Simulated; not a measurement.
Effect of the nuclear size on neutral rutherfordium, [Rn] 5f14 6d2 7s2. Method: Dirac Kohn-Sham, relativistic LDA (MacDonald-Vosko exchange, VWN5 correlation), spin-unpolarised, spherical densities, finite nucleus; open shells fill j = l - 1/2 first; Fermi nuclear charge, rms radius 5.95 fm; computed with a radial shooting solver on a logarithmic mesh with Libxc functionals. The rms radius is varied about that value; shifts are against it.

rms radius (fm)  total energy shift (eV)  density at nucleus (e/bohr^3)  1s1/2 shift (meV)  2s1/2 shift (meV)  6s1/2 shift (meV)  6p1/2 shift (meV)  7s1/2 shift (meV)  6d3/2 shift (meV)  7p1/2 (empty) shift (meV)
5.2805                              -249                      1.844e+07             -91800             -17700              -67.1              -3.02              -4.62               3.16                      0.985
5.5127                              -164                      1.785e+07             -60400             -11700              -44.1              -1.99              -3.04               2.08                      0.648
5.9532                                 0                      1.683e+07              0.000              0.000              0.000              0.000              0.000              0.000                      0.000
6.4592                               192                      1.582e+07              70800              13600               51.6               2.36               3.55              -2.44                     -0.757
7.1855                               475                      1.458e+07             175000              33600                127               5.86               8.76              -6.01                      -1.87

Slopes of the eigenvalues against <r^2> in GHz/fm^2, as finite differences over the two radii next to the reference (eigenvalue slopes, not the field-shift constants of lines): 1s1/2 2800000, 2s1/2 540000, 6s1/2 2040, 6p1/2 92.8, 7s1/2 141, 6d3/2 -96.3, 7p1/2 (empty) -30.0.

Cost: 5 timed runs behind this needed 0.17 to 0.22 s of wall time each (median 0.19 s), on one thread (processor not recorded).
